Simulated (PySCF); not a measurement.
**`BC[C@H](B)C=C`, C₄H₁₀B₂**

Molfile (atoms numbered from 1):
```
C4H10B2
     RDKit          3D

 16 15  0  0  0  0  0  0  0  0999 V2000
    2.0468    1.2549   -0.5309 B   0  0  0  0  0  0  0  0  0  0  0  0
    1.4864    0.0043    0.2308 C   0  0  0  0  0  0  0  0  0  0  0  0
   -0.0060    0.0048    0.5673 C   0  0  2  0  0  0  0  0  0  0  0  0
   -0.7233   -1.3107    1.0437 B   0  0  0  0  0  0  0  0  0  0  0  0
   -0.8801   -0.1243   -0.6471 C   0  0  0  0  0  0  0  0  0  0  0  0
   -2.1611    0.2354   -0.6968 C   0  0  0  0  0  0  0  0  0  0  0  0
    1.3624    2.1660   -0.7954 H   0  0  0  0  0  0  0  0  0  0  0  0
    3.1785    1.2782   -0.8294 H   0  0  0  0  0  0  0  0  0  0  0  0
    1.7265   -0.9071   -0.3273 H   0  0  0  0  0  0  0  0  0  0  0  0
    2.0483   -0.1056    1.1660 H   0  0  0  0  0  0  0  0  0  0  0  0
   -0.2629    0.9038    1.1271 H   0  0  0  0  0  0  0  0  0  0  0  0
   -1.6399   -1.2466    1.7665 H   0  0  0  0  0  0  0  0  0  0  0  0
   -0.3508   -2.3555    0.6686 H   0  0  0  0  0  0  0  0  0  0  0  0
   -0.4239   -0.5941   -1.5093 H   0  0  0  0  0  0  0  0  0  0  0  0
   -2.6478    0.7097    0.1389 H   0  0  0  0  0  0  0  0  0  0  0  0
   -2.7607    0.0957   -1.5815 H   0  0  0  0  0  0  0  0  0  0  0  0
  1  2  1  0
  2  3  1  0
  3  4  1  0
  3  5  1  0
  5  6  2  0
  1  7  1  0
  1  8  1  0
  2  9  1  0
  2 10  1  0
  3 11  1  1
  4 12  1  0
  4 13  1  0
  5 14  1  0
  6 15  1  0
  6 16  1  0
M  END
```

Level of theory: GIAO PBE/pcSseg-1 magnetisability, rotational g tensor and spin-rotation constants, non-relativistic, gas phase (PySCF). Geometry: GFN2-xTB.

Q: Give the nuclear spin-rotation constants along the inertial axes (H = +C I·J) beside the isotropic shieldings.

A: Rotational constants 5.9754, 2.4597, 1.9179 GHz. A star marks the isotopologue with that one atom substituted, in its own axes.
```csv
atom,isotope,Caa (kHz),Cbb (kHz),Ccc (kHz),mean (kHz),σ (ppm)
B1,11B,3.012,1.092,0.491,1.532,-2.1
B4,11B,1.794,0.610,0.596,1.000,57.1
H7,1H,-0.339,0.125,-0.085,-0.100,23.1
H8,1H,0.639,-0.218,-0.131,0.097,23.1
H9,1H,-0.669,-0.238,0.048,-0.286,29.3
H10,1H,-0.506,-0.009,-0.182,-0.232,29.3
H11,1H,-0.612,-0.250,0.084,-0.259,28.4
H12,1H,0.031,-0.192,-0.065,-0.075,26.4
H13,1H,-0.575,-0.146,0.070,-0.217,27.0
H14,1H,-0.528,-0.262,0.106,-0.228,26.8
H15,1H,-0.488,-0.271,0.132,-0.209,25.9
H16,1H,-0.272,-0.082,-0.069,-0.141,25.4
C2,13C*,1.122,0.532,0.311,0.655,138.1
C3,13C*,1.232,0.431,0.433,0.698,129.7
C5,13C*,1.668,0.653,0.758,1.026,56.1
C6,13C*,1.734,0.634,0.861,1.076,41.1
```
For the geometry as given, no vibrational averaging.

Q: How do the rotational constants and the g tensor change when H7, H8, H9, H10, H11, H12, H13, H14, H15, H16 are replaced by deuterium?

A: Constants 4.5318, 1.9939, 1.5800 GHz; g -0.0488, -0.0200, -0.0145, against -0.0640, -0.0245, -0.0178 before.

Run time: the PySCF run behind this (16 atoms in its input) took 51 s of wall time on one thread of Arm Neoverse N1, with a peak memory of 0.53 GiB. The host was shared, so the time is rough.
